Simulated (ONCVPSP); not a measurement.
**PBE ONCV dataset for ruthenium, scalar-relativistic all-electron reference.**

ONCVPSP 4.0.1 input, shortened (lines: element, Z, core and valence counts, functional; n l f; lmax; l rc ep ncon nbas qcut; lloc lpopt rc5 dvloc0; l nproj debl; icmod fcfact rcfact), PBE, scalar-relativistic:

```
  Ru 44.00    7    3        4      upf
    1    0    2.00
    2    0    2.00
    2    1    6.00
    3    0    2.00
    3    1    6.00
    3    2   10.00
    4    0    2.00
    4    1    6.00
    4    2    7.00
    5    0    0.50
    2
    0    2.95    0.00    3    6    1.70
    1    1.90    0.00    5   10    7.40
    2    1.85    0.00    3    8    8.00
    4    1    1.45   -1.00
    0    2    2.30
    1    1    2.10
    2    3    3.80
    2    0.65    1.15
```

All-electron outer shells of the reference configuration (PBE, scalar-relativistic, ld1.x):

| shell | level (eV) | outermost node (bohr) | outermost maximum (bohr) |
| --- | --- | --- | --- |
| 4s | -79.90 | 0.48 | 0.92 |
| 4p | -49.97 | 0.49 | 0.98 |
| 4d | -8.72 | 0.48 | 1.21 |
| 5s | -7.26 | 1.23 | 2.66 |

(1) Estimate the cutoffs (Ha) at which the residual kinetic energy of the hardest occupied pseudo-wave falls to 1 and 0.1 mHa per electron.

(2) What does a ghost test show?

(3) Which valence shell sets the plane-wave cutoff?

## Answers

(1) 21 Ha and 25 Ha.

(2) Ghosts flagged at negative energy: s at -1.46 eV; no localised positive-energy state flagged. A true bound ghost makes a file unfit for plane-wave use.

(3) 4d: 21 Ha for 1 mHa per electron, against 15 Ha for 4p.

Its largest configuration-test error is -142 meV (4p6 4d7 5s0 5p1). 1 of 4 tests not solved or not reliable.

Timing: the ONCVPSP run behind this took 4.2 s of wall time on one thread (processor not recorded).
